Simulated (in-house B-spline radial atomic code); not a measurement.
# RPA and G0W0 on LC-wPBE: the polonium ion Po⁴⁺

Configuration [Xe] 4f14 5d10 6s2, mean-field start LC-wPBE. Computed with a B-spline radial code for spherical atoms: all electrons, scalar-relativistic (spin-free one-electron X2C), finite nucleus, each spin shell either full or empty, empty states to l = 9 with an (l + 1/2)⁻⁴ tail; G0W0 by contour deformation at full frequency.

Without the two-electron picture change, the correlation of inner shells comes somewhat too large for so heavy an element.

Command:
```bash
python run_gw.py task.json out
```
Settings (radii: box in bohr, nucleus in fm):
```
Z                        84
electrons                80
configuration            [Xe] 4f14 5d10 6s2
hamiltonian              x2c
method                   lc_wpbe
lmax                     9
rms_radius               5.5628
spin_polarised           False
box_radius               11.96
intervals                67
ion_configuration        [Xe] 4f14 5d10 6s1
```

Cost of the run: 26 s on 1 thread of Arm Neoverse N1, with other jobs on the host.

Energies (hartree):

| term | value |
| --- | --- |
| mean-field total | -22194.58945 |
| Hartree-Fock functional on these orbitals | -22188.54805 |
| direct second order | -8.1195 |
| second-order exchange | 2.0029 |
| SOSEX correction | 1.8956 |

What is the RPA correlation energy, and what remains with SOSEX?

RPA gives -7.1986 hartree (-2.45 eV per electron); RPA + SOSEX gives -5.3029, and the second-order doubles -6.1166 hartree (no singles). RPA lacks exchange-type terms and so overcorrelates at short range.

Quasi-particle levels (eV):

```csv
level,occupied,mean field,Σx - vxc,Σc,QP weight,G0W0
6s,yes,-57.67,0.68,?,?,?
5d,yes,-78.57,-4.23,-0.07,0.957,-82.88
6p,no,-35.57,1.73,-1.36,0.976,-35.20
```

G0W0 = mean field + (Σx - vxc) + Σc, with Σc (partial-wave tail included) taken at the quasi-particle energy. Only the outer levels were computed. Levels of low weight are left out.

Where does G0W0 put 6s?

At -59.35 eV, with Σc = -2.36 eV and a quasi-particle weight of 0.972. The tabulated removal energy is 57 ± 1.9 eV (NIST, tabulated theory); the calculation leaves out spin-orbit coupling, Breit and QED terms, and what these don't explain is the method's own error.

What does it cost to remove one electron (to [Xe] 4f14 5d10 6s1) by differences of total energies, each species on its own start (correlation terms add to the Hartree-Fock functional)?

LC-wPBE 58.77 eV, Hartree-Fock functional 56.61 eV, + RPA 59.08 eV, + RPA + SOSEX 58.56 eV, + second order 59.81 eV. Tabulated: 57 ± 1.9 eV (NIST, tabulated theory); the calculation leaves out spin-orbit coupling, Breit and QED terms, and what these don't explain is the method's own error.
